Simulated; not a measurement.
Values are calculated unless marked as measured or tabulated.
Effect of the nuclear size on neutral livermorium, [Rn] 5f14 6d10 7s2 7p4. Code: a radial shooting solver on a logarithmic mesh with Libxc functionals. Model: Dirac Kohn-Sham, BLYP, spin-unpolarised, spherical densities, finite nucleus; open shells are shared between the two j in proportion to 2j + 1; Fermi nuclear charge, rms radius 6.12 fm. The rms radius is varied about that value; shifts are against it.

\begin{tabular}{lrrrrrrrrr}
rms radius (fm) & total energy shift (eV) & density at nucleus (e/bohr^3) & 1s1/2 shift (meV) & 2s1/2 shift (meV) & 6s1/2 shift (meV) & 6p1/2 shift (meV) & 7s1/2 shift (meV) & 7p1/2 shift (meV) & 7p3/2 shift (meV) \\ \hline
5.4614 & -834 & 5.68e+07 & -289000 & -65000 & -360 & -61.9 & -55.6 & -5.46 & 2.37 \\
5.8532 & -339 & 5.292e+07 & -118000 & -26400 & -147 & -25.2 & -22.6 & -2.23 & 0.967 \\
6.1226 & 0 & 5.053e+07 & 0.000 & 0.000 & 0.000 & 0.000 & 0.000 & 0.000 & 0.000 \\
6.7287 & 763 & 4.588e+07 & 265000 & 59300 & 329 & 57.0 & 50.7 & 5.03 & -2.18 \\
7.3839 & 1590 & 4.17e+07 & 551000 & 123000 & 682 & 119 & 105 & 10.5 & -4.54 \\
\end{tabular}

Slopes of the eigenvalues against <r^2> in GHz/fm^2, as finite differences over the two radii next to the reference (eigenvalue slopes, not the field-shift constants of lines): 1s1/2 8410000, 2s1/2 1880000, 6s1/2 10400, 6p1/2 1800, 7s1/2 1610, 7p1/2 159, 7p3/2 -69.0.

Cost: 5 timed runs behind this needed 0.28 to 0.31 s of wall time each (median 0.31 s), on one thread (processor not recorded).
